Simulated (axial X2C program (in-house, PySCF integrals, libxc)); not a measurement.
FlN⁻: a run with one poor setting

Calculated with an in-house relativistic program for diatomic molecules. Spin-free means the one-electron spin-free X2C Hamiltonian. Basis: Fl dyall-av2z [13s15p12d7f], N dyall-av2z [7s6p2d] (cores contracted in-house); Gaussian nuclei, density fitting, unrestricted open shells. Masses: Fl 289 u (mass number), N 14.003 u.

One setting of this run was spoiled on purpose, so its numbers are not properties of FlN⁻. Level: PBE0, spin-free; state M_S = 0, Λ = 0 (closed shell).

```
R (Å)  E − E(lowest point) (eV)  SCF iterations
1.828                    0.5439              12
1.912                    0.1415              12
1.975                    0.0188              12
2.038                    0.0000              12
2.101                    0.0542               4
2.175                    0.1826              10
2.248                    0.3626              10
2.343                    0.6498              10
2.458                    1.0607              10
2.626                    1.7169              12
```

Fit: Re 2.020 Å, ωe 639.2 cm⁻¹, residual 0.28 microhartree, De 1.39 eV.

Output at the reference distance:

```
spin-free X2C-1e  PBE0
basis functions 202  fitting functions 474  grid points 5080
iter        total energy     max residual
   1     -49415.252336327     2.71e-06
   2     -49415.252336323     1.97e-05
   3     -49415.252336327     1.60e-06
   4     -49415.252336327     1.96e-07
converged
one-electron -66713.59795648  Coulomb 17843.64914090  exact exchange -178.25901468  xc functional -568.03613591  nuclear repulsion 200.99162985
```

Question: Which setting was spoiled?
A. integration grid too coarse
B. too few iterations allowed
C. an excited determinant was followed
D. density fitting set too sparse
E. virtual space cut too low

Answer: D. Density fitting set too sparse: ratio 6 between fitting exponents against the usual 2.

Cost: of two timed runs behind this (inputs of 2 atoms), the shorter needed 3.1 s of wall time and the longer 34 s, on one thread of Arm Neoverse V2. The hosts were shared with other jobs, which can slow a run.
